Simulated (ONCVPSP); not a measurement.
**Configuration tests for Po (ONCV)**

polonium, optimised norm-conserving Vanderbilt (ONCV), made with ONCVPSP 4.0.1 (PBE, scalar-relativistic). Core [Kr] 4d10 4f14, reference 5s2 5p6 5d10 6s2 6p4. Waves: 5s+6s: rc 1.30 bohr, ncon 3, nbas 6, qcut 8.4 1/bohr, 2 projectors; 5p+6p: rc 1.65 bohr, ncon 4, nbas 8, qcut 10.4 1/bohr, 2 projectors; 5d: rc 1.90 bohr, ncon 4, nbas 8, qcut 8.8 1/bohr, 2 projectors, debl 3.3 Ha; f scattering state at 0.11 Ha: rc 1.90 bohr, ncon 3, nbas 7, qcut 6.8 1/bohr, 3 projectors, debl 1.7 Ha. Local part: polynomial inside 0.85 bohr (lpopt 5, dvloc0 0 Ha). Core correction: polynomial model core, fcfact 0.15.

Energies are relative to the spin-unpolarised reference configuration 5s2 5p6 5d10 6s2 6p4; without spin polarisation the order of configurations can differ from experiment.

| valence configuration | charge | ΔE all-electron (eV) | error AE − PS (meV) |
| --- | --- | --- | --- |
| 5s2 5p6 5d10 6s2 6p3 | +1 | 9.210 | -4.2 |
| 5s2 5p6 5d10 6s2 6p2 | +2 | 26.205 | -13 |
| 5s2 5p6 5d10 6s2 6p1 | +3 | 51.714 | -29 |

(1) What are ΔE and the potential's error for 5s2 5p6 5d10 6s2 6p3.5?

Note: ghosts flagged at negative energy: s at -26.2 eV; GHOST(+) flagged for p at 225.8 eV. A true bound ghost makes a file unfit for plane-wave use.

## Answers

(1) ΔE = 3.686 eV all-electron; the error (AE − PS) is -1.7 meV.

Cost: the ONCVPSP run behind this took 5.5 s on one thread (processor not recorded).
